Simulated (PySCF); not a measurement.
## How exact exchange moves a shielding

Molecule: `InChI=1S/C5H7B/c1-2-4-3-5(4)6/h2-3H,6H2,1H3/b4-2-`.

Numbering as in the mapped SMILES `[BH2:1][C:2]1=[CH:3][C:4]/1=[CH:5]/[CH3:6]`; H(Xn) means a hydrogen on atom n.

GIAO shieldings (ppm, equivalent atoms averaged) in PySCF 2.14 on the PBE0-D3(BJ)/def2-SVP geometry, basis pcSseg-1, gas phase, non-relativistic:

| functional | exact exchange (%) | σ(B1) | σ(C3) | σ(C4) | σ(C5) |
| --- | --- | --- | --- | --- | --- |
| BLYP | 0 | 21.3 | 41.3 | 41.7 | 101.6 |
| BP86 | 0 | 24.2 | 45.0 | 46.7 | 106.6 |
| PBE | 0 | 22.5 | 45.1 | 46.9 | 106.8 |
| B3LYP | 20 | 24.1 | 44.7 | 46.6 | 105.6 |
| PBE0 | 25 | 26.6 | 49.1 | 52.9 | 111.4 |
| BHandHLYP | 50 | 29.8 | 50.1 | 53.0 | 111.4 |
| HF | 100 | 43.9 | 61.0 | 63.7 | 122.5 |

Question: Fit each shielding as a line in the percentage of exact exchange.

Answer: σ(B1) = 21.7 + 0.21 x (rms 1.6 ppm); σ(C3) = 43.4 + 0.17 x (rms 1.7 ppm); σ(C4) = 45.1 + 0.18 x (rms 2.2 ppm); σ(C5) = 104.7 + 0.17 x (rms 2.2 ppm). The functionals also differ in their semilocal parts, which the line can't hold; Hartree–Fock has no correlation at all.

Question: What does the line predict for mPW1PW91 (25 %), and what does the run give?

Answer: σ(B1): 26.9 predicted, 27.3 computed; σ(C3): 47.6 predicted, 48.2 computed; σ(C4): 49.6 predicted, 52.0 computed; σ(C5): 109.0 predicted, 110.5 computed ppm.

Time and hardware: 8 timed runs behind this (inputs of 13 atoms) took 5 to 17 s of wall time each (median 12 s), on one thread of Arm Neoverse V1. For example: HF/pcSseg-1 NMR shielding, 5 s; mPW1PW91/pcSseg-1 NMR shielding, 11 s; BLYP/pcSseg-1 NMR shielding, 17 s; BP86/pcSseg-1 NMR shielding, 17 s. The times give a sense of scale, and aren't a controlled comparison. The hosts were shared with other jobs, which can slow a run.
